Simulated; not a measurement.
Br+, 34 electrons, occupied as [Ar] 3d10 4s2 4p4.

All-electron calculation, Dirac Kohn-Sham, LDA (Slater exchange, Perdew-Zunger correlation), spin-unpolarised, spherical densities, finite nucleus; open shells fill j = l - 1/2 first; Fermi nuclear charge, rms radius 4.1629 fm. Program: a radial shooting solver on a logarithmic mesh with Libxc functionals.

Energy parts (eV):
part                       energy
total                  -70826.293
kinetic                 72602.786
electron-nucleus      -170796.377
Hartree                 29775.934
exchange-correlation    -2408.636

Orbitals (lengths in bohr, moments of r in powers of bohr; <r^-3> diverges for s and p1/2):
| orbital | occ. | eigenvalue (eV) | <r^-3> | small-component weight |
|---|---|---|---|---|
| 1s1/2 | 2 | -13302.31 | - | 1.61e-02 |
| 2s1/2 | 2 | -1740.866 | - | 3.17e-03 |
| 2p1/2 | 2 | -1570.305 | - | 3.17e-03 |
| 2p3/2 | 4 | -1522.894 | 1297 | 3.10e-03 |
| 3s1/2 | 2 | -248.2025 | - | 7.65e-04 |
| 3p1/2 | 2 | -188.8789 | - | 7.15e-04 |
| 3p3/2 | 4 | -182.0325 | 188.9 | 6.95e-04 |
| 3d3/2 | 4 | -78.7092 | 23.89 | 5.74e-04 |
| 3d5/2 | 6 | -77.6210 | 23.10 | 5.68e-04 |
| 4s1/2 | 2 | -30.5188 | - | 1.21e-04 |
| 4p1/2 | 2 | -17.9760 | - | 8.67e-05 |
| 4p3/2 | 2 | -17.3923 | 16.15 | 8.37e-05 |

The highest occupied level is 4p3/2 at -17.392 eV. The density falls to 0.001 e/bohr^3 at r = 3.82 bohr. For comparison, the ionisation energy in NIST's Atomic Spectra Database is 21.591 eV (measured). In exact Kohn-Sham theory the highest level is minus the ionisation energy, but local and semilocal functionals leave it too shallow, through self-interaction and a potential that decays too fast; potentials with the right tail come closer. The electron density at the nucleus is 4.416e+04 e/bohr^3.

Beside tabulated values, note that spin-unpolarised runs miss the spin-polarisation part of the exchange energy of open shells.

Timing: the run behind this needed 0.09 s (wall time) on one thread (processor not recorded).
